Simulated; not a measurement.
Reactions of C$_{2}$H$_{7}$ISi, SMILES `CC[SiH2]I`.

Isolated molecules relaxed with PBE0-D4/def2-TZVP; ΔE leaves out vibrations. CBS: MP2 limit from def2 TZ/QZ plus the TZ coupled-cluster correction, frozen cores. This one scheme is used for every species, atoms too. Open shells (•) are unrestricted, without spin–orbit coupling. Spin–orbit coupling would lower the free atoms: a little for C, Si; strongly for I. Elements past krypton have def2 core potentials. Bonds to I, Se are less sure, by a few kJ/mol each and by 10 to 20 or more in all where they break to atoms, as the def2 sets lack core-valence functions. Scalar relativity is left out up to krypton. Each species was taken in one conformer, which may not be the lowest.

| reaction | MP2/CBS(def2) (kJ/mol) |
| --- | --- |
| `CC[SiH2]I` → `C[SiH](C)I` | -63 |
| `CC[SiH2]I` + H–F → `FC[SiH2]I` + CH₄ | 80 |
| `CC[SiH2]I` + `CBS` → `CBSCC` + `[SiH3]I` | 45 |
| `CC[SiH2]I` + H₂O → `CC[SiH2]O` + HI | 16 |
| `CC[SiH2]I` + H₂Se → `CC[SiH2][SeH]` + HI | 30 |
| `CC[SiH2]I` + `Oc1cccc2ccccc12` → `CC[SiH2]O` + `Ic1cccc2ccccc12` | -35 |
| `CC[SiH2]I` → 2 C• + 7 H• + I• + Si• | 3837 |
| `CC[SiH2]I` + H₂S → `CC[SiH2]S` + HI | 40 |
| `CC[SiH2]I` + `O[SiH3]` → `CC[SiH2]O[SiH3]` + HI | -8 |
| `CC[SiH2]I` + NH₃ → `N[SiH2]I` + `CC` | -58 |

(1) Give the CCSD(T)/CBS values in the same order. (An estimate is asked.)

Largest T1 diagnostic: 0.013, for `CBS`.

## Answers

(1) The program gave: -60, 69, 44, 8, 27, -23, 3812, 35, -17, -58 kJ/mol.

Wall times of runs on species here (2 to 19 atoms): PBE0-D4/def2-TZVP relaxation (22 runs), 0.6 to 35 s each on 2 to 4 threads, plus one NVIDIA H100 GPU for 3 of the runs; PBE0-D4/def2-TZVP vibrational analysis (15 runs), 0.8 s to 2.9 min each on 2 to 4 threads. They ran on various AMD EPYC, Arm Neoverse and Intel Xeon processors (where recorded). Some hosts and some GPUs were shared, and the program was a development build.
